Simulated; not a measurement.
Reaction (ligand exchange at the Sn–N bond): `[NH2][SnH3]` + `CCO` → `CC[O][SnH3]` + NH₃

Isolated molecules relaxed with PBE0-D4/def2-TZVP; ΔE leaves out vibrations. CCSD(T)/CBS adds triple-zeta CCSD(T) − MP2 to the extrapolated MP2 energy (def2 sets, frozen cores). This one scheme is used for every species. Functionals use def2-TZVPP. Elements past krypton have def2 core potentials. For Sn outer-core shells are correlated without core-valence functions, which leaves a few kJ/mol of doubt a bond. Each species was taken in one conformer, which may not be the lowest.

```tsv
level	ΔE (kJ/mol)
BHLYP-D4	-28.8
HF/def2-SVP	-25.5
```

(1) What does CCSD(T)/CBS give? (Best estimate.)

(2) What do rigid-rotor, harmonic-oscillator terms from PBE0-D4/def2-TZVP frequencies (298.15 K, 1 bar) make of the CCSD(T)/CBS value? (Estimate.)

Largest T1 diagnostic among the species: 0.013.

## Answers

(1) The calculation gave: -29.9 kJ/mol. The listed levels differ from it by 1.1, 4.4 kJ/mol.

(2) Computed: ΔZPE = -2.6 kJ/mol, ΔH = -29.9 kJ/mol, ΔS = -11 J/(mol·K), ΔG = -26.6 kJ/mol.

From r2SCAN to r2SCAN0 (25 % exact exchange), in def2-TZVPP and without D4, ΔE moves by +3.1 kJ/mol. The D4 term adds −4.3 kJ/mol with B3LYP and −2.6 kJ/mol with PBE0; it sums over pairs of atoms, weighted by their polarisabilities, and B3LYP, whose exchange is more repulsive, gets the larger term. Leaving LDA and LC-ωPBE aside and taking each functional with its dispersion term where it has one, the values, not all of them listed here, spread over 8.8 kJ/mol, from B97M-V to PBE-QIDH.

B3LYP here is the variant with VWN-RPA as its local correlation; programs differ in this.

CCSD(T)/CBS has its own doubt, a few kJ/mol and more with outer-core shells, so smaller differences from it don't rank the levels.

Wall-clock times of runs on species here (4 to 12 atoms): LC-wPBE/def2-TZVPP single point (2 runs), 0.75 to 2.7 s each; CCSD(T)/def2-SVP single point (4 runs), 0.51 to 8.5 s each; BHLYP-D4/def2-TZVPP single point (4 runs), 0.97 to 4.9 s each; B97M-V/def2-TZVPP single point (4 runs), 1.2 to 12 s each; CCSD(T)/def2-TZVPP single point (4 runs), 1.6 s to 4.6 min each; PBE0-D4/def2-TZVP vibrational analysis (4 runs), 7.5 s to 2.9 min each. They ran on 2 to 4 threads of AMD EPYC 7R13 or Arm Neoverse V1 (where recorded). Some hosts were shared, so the times are rough. The program was a development build.
